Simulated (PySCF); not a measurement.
In(H)(Cl)2(MeCN) (C₂H₄Cl₂InN), SMILES CC#N.[Cl][InH][Cl] (of its parts, which are bonded in the computed structure), neutral, multiplicity 1. Atoms are numbered in the order given.

```xyz
10

In    -0.7751     0.3575     0.1754
H     -2.3495    -0.1704     0.5809
Cl     0.6868     1.2808     1.7907
Cl    -0.2299     1.1020    -2.0038
C      2.3115    -3.4346    -0.4294
C      1.2818    -2.4434    -0.2099
N      0.4676    -1.6466    -0.0371
H      3.0388    -3.3998     0.3942
H      2.8281    -3.2230    -1.3767
H      1.8638    -4.4373    -0.4767
```
Charge 0, spin multiplicity 1.

Geometry optimised at PBE0-D3(BJ)/def2-SVP. The structure was generated by enumeration; whether it is a known compound was not checked. The def2 effective core potentials stand for the cores of In; spin–orbit coupling is left out.

The numbers are results of PBE0-D3(BJ)/def2-SVP run with PySCF, not measurements.

Frequencies are harmonic and unscaled.

Computed vibrational spectrum:
```tsv
mode	ν (cm⁻¹)	IR (km/mol)	moving atoms (share of kinetic energy)
1	18	0.4	H 85 %, Cl 9 %
2	21	2.6	Cl 46 %, C 25 %, H 25 %
3	34	7.4	Cl 38 %, C 28 %, N 14 %, H 13 %
4	98	3.8	Cl 76 %, In 15 %
5	131	3.7	N 57 %, C 19 %, Cl 13 %
6	135	14.3	N 36 %, Cl 24 %, In 23 %, C 13 %
7	188	28.6	C 42 %, N 27 %, In 25 %
8	351	23.0	Cl 83 %, In 17 %
9	360	93.6	Cl 67 %, In 30 %
10	402	2.0	C 52 %, N 24 %, H 24 %
11	404	0.8	C 53 %, N 26 %, H 21 %
12	457	92.7	H 94 %
13	484	91.9	H 95 %
14	983	8.6	C 52 %, N 29 %, H 19 %
15	1032	7.8	H 65 %, C 35 %
16	1035	7.6	H 64 %, C 35 %
17	1379	4.1	H 76 %, C 24 %
18	1429	16.8	H 97 %
19	1430	16.8	H 97 %
20	1861	140.9	H 99 %
21	2453	101.3	C 61 %, N 39 %
22	3077	2.7	H 97 %
23	3187	6.3	H 90 %, C 10 %
24	3189	5.2	H 90 %, C 10 %
```
